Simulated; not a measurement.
Mt I, configuration [Rn] 5f13 6d8 7s2 (a chosen configuration; the ground configuration is not known). All-electron calculation, scalar-relativistic Kohn-Sham, PBE, spin-unpolarised, spherical densities, point nucleus. Program: a radial shooting solver on a logarithmic mesh with Libxc functionals.

Radial electron density D(r) = 4 pi r^2 rho(r):

```
   r/bohr * D(r) (the largest magnitude, 226, reaches the edge; | marks zero)
 0.001382 |                   *
 0.001888 |                         *
 0.002579 |                               *
 0.003524 |                                    *
 0.004814 |                                        *
 0.006577 |                                        *
 0.008985 |                                     *
  0.01227 |                                  *
  0.01677 |                                     *
  0.02291 |                                              *
   0.0313 |                                                      *
  0.04276 |                                                 *
  0.05841 |                                          *
   0.0798 |                                                   *
    0.109 |                                                   *
   0.1489 |                                    *
   0.2035 |                                        *
    0.278 |                                 *
   0.3798 |                 *
   0.5188 |                *
   0.7088 |           *
   0.9683 |      *
    1.323 |   *
    1.807 | *
    2.469 |*
    3.373 *
    4.608 *
    6.295 *
      8.6 *
```

D(r) has 5 maxima, at r = 0.00560, 0.0323, 0.0944, 0.222, 0.507 bohr, and minima at 0.0128, 0.0575, 0.161, 0.432 bohr, inside which lie 1.78, 10.52, 30.31, 63.09 electrons.

The calculation behind this took 0.22 s of wall time on one thread (processor not recorded).
